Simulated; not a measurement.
Consider the isomerisation: `C[Si](F)(F)[SiH3]` → `F[SiH2]C(F)[SiH3]`.

Isolated molecules relaxed with PBE0-D4/def2-TZVP; ΔE leaves out vibrations. CBS: MP2 limit from def2 TZ/QZ plus the TZ coupled-cluster correction, frozen cores. Functionals use def2-TZVPP. B3LYP here is the variant with VWN-RPA as its local correlation; programs differ in this. One conformer a species, not always the lowest.

```
             level  ΔE (eV)  difference from CCSD(T)/CBS
            PBE-D4     2.89                        -0.07
         r2SCAN-D4     2.98                         0.02
           PBE0-D4     2.95                        -0.01
          B3LYP-D4     2.87                        -0.09
           ωB97X-V     2.86                        -0.10
           ωB97M-V     2.86                        -0.10
            B2PLYP     2.92                        -0.04
               PBE     2.89                        -0.07
            r2SCAN     2.98                         0.02
              PBE0     2.95                        -0.01
             B3LYP     2.88                        -0.08
     HF/def2-TZVPP     2.89                        -0.07
    MP2/def2-TZVPP     2.99                         0.03
SCS-MP2/def2-TZVPP     2.90                        -0.06
   CCSD/def2-TZVPP     2.93                        -0.03
CCSD(T)/def2-TZVPP     2.92                        -0.04
     HF/def2-QZVPP     2.91                        -0.05
    MP2/def2-QZVPP     3.01                         0.05
SCS-MP2/def2-QZVPP     2.93                        -0.03
      HF/CBS(def2)     2.91                        -0.05
     MP2/CBS(def2)     3.02                         0.06
    CCSD/CBS(def2)     2.97                         0.01
       CCSD(T)/CBS     2.96                            0
```

Largest T1 diagnostic among the species: 0.012.

From PBE to PBE0 (25 % exact exchange), in def2-TZVPP and without D4, ΔE moves by +0.06 eV. In def2-TZVPP, CCSD(T) changes the Hartree–Fock value by +0.04 eV (the triples alone add −0.01 eV) and MP2 changes it by +0.10 eV.

CCSD(T)/CBS has its own doubt, a few kJ/mol and more with outer-core shells, so smaller differences from it don't rank the levels.

Wall times of runs on species here (11 atoms): PBE-D4/def2-TZVPP single point (2 runs), 2.4 to 2.7 s each; B3LYP-D4/def2-TZVPP single point (2 runs), 4.8 to 5.5 s each; wB97X-V/def2-TZVPP single point (2 runs), 8 to 8.5 s each; wB97M-V/def2-TZVPP single point (2 runs), 12 to 14 s each; MP2/def2-QZVPP single point (2 runs), 20 to 34 s each; CCSD(T)/def2-TZVPP single point (2 runs), 2.8 to 3.3 min each. They ran on 4 threads of Arm Neoverse V1. The hosts were shared with other jobs. The program was a development build.
